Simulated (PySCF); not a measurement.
F2H, charge -1, multiplicity 1.

```xyz
3

F      0.0000     0.0000     1.1504
H      0.0000     0.0000     0.0000
F      0.0000     0.0000    -1.1504
```
Charge -1, spin multiplicity 1.

Geometry optimised at B3LYP-D3(BJ)/def2-TZVPD.

The numbers are results of PySCF with PBE0/pcSseg-2, not measurements. Non-relativistic, no solvent.

Computed absolute GIAO shielding of each atom: isotropic value and principal components (ppm):
| atom | σ(iso) | σ11 | σ22 | σ33 | span |
|---|---|---|---|---|---|
| F1 | 398.7 | 356.0 | 356.0 | 484.3 | 128.4 |
| H2 | 13.4 | -4.8 | -4.8 | 49.6 | 54.4 |
| F3 | 398.7 | 356.0 | 356.0 | 484.3 | 128.4 |
